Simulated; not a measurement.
A nudged elastic band was laid between two geometries of ClGeH₇Si₃ (12 atoms, charge 0, multiplicity 1).

Computed with RKS PBE0-D4/def2-SVP.

```json
{
 "movable images": "5",
 "climbing image": "yes",
 "spring": "5.0 eV/Å²",
 "optimiser": "quadratic models (default)",
 "start path": "through a guess of the saddle point",
 "force threshold": "0.05 eV/Å",
 "iteration limit": "58",
 "end points": "relaxed"
}
```

Image 0:

```xyz
12
Properties=species:S:1:pos:R:3
Si -2.080 -0.155 0.500
Si 0.144 0.308 1.027
Ge 1.602 -1.144 -0.229
Si 1.238 1.112 -0.865
Cl 0.066 1.570 -2.518
H -2.905 1.091 0.521
H -2.101 -0.743 -0.873
H -2.660 -1.141 1.463
H 0.458 0.794 2.404
H 2.991 -1.483 0.328
H 0.932 -2.316 -0.954
H 2.391 2.050 -0.770
```

Image 6:

```xyz
12
Properties=species:S:1:pos:R:3
Si -2.091 -0.073 0.476
Si 0.125 0.465 0.965
Ge 1.594 -1.171 -0.020
Si 1.268 0.964 -1.001
Cl 0.145 1.180 -2.735
H -2.678 -0.928 1.552
H -2.923 1.160 0.323
H -2.089 -0.834 -0.810
H 0.412 1.156 2.258
H 2.967 -1.442 0.612
H 0.919 -2.431 -0.573
H 2.427 1.899 -1.013
```

Question: What changes between the two ends?

Answer: No bond is made or broken. The dihedral H6–Si1–Si2–Ge3 goes from -145 to 92°. The two ends are copies of one structure, up to a mirror image or an exchange of like atoms.

Question: What energy profile does the band end with?

Answer: The run converged. The highest image is number 3 of 0 to 6, 0.054 eV above the ends, which have the same energy within 2 meV. A vibrational analysis at the climbing image gives one clearly imaginary mode, 103i cm⁻¹: a first-order saddle point.

```csv
image,path coordinate (Å),energy (eV),dihedral H6–Si1–Si2–Ge3 (°)
0,0.00,0.000,-145
1,0.82,0.013,-166
2,1.64,0.039,173
3,2.45,0.054,152
4,3.25,0.040,132
5,4.04,0.013,112
6,4.83,0.000,92
```

Question: What is the geometry of the highest image?

Answer: 
```xyz
12
Properties=species:S:1:pos:R:3
Si -2.147 -0.076 0.495
Si 0.107 0.393 0.926
Ge 1.661 -1.164 -0.058
Si 1.304 0.986 -0.988
Cl 0.207 1.127 -2.746
H -2.989 0.458 1.610
H -2.557 0.570 -0.786
H -2.360 -1.551 0.386
H 0.423 1.048 2.231
H 2.993 -1.446 0.651
H 1.040 -2.399 -0.720
H 2.395 1.999 -0.968
```

Question: What are the harmonic wavenumbers there?

Answer: 103i, 47, 61, 109, 150, 280, 304, 343, 380, 412, 456, 477, 533, 549, 573, 590, 615, 660, 740, 816, 867, 927, 936, 2153, 2177, 2218, 2224, 2235, 2238, 2244 cm⁻¹.

The band took 7 iterations and of the order of 5 core-minutes.

Run time: 2.7 min on 2 threads of Intel(R) Xeon(R) Platinum 8488C (Sapphire Rapids) (shared host), peak memory 0.47 GiB.
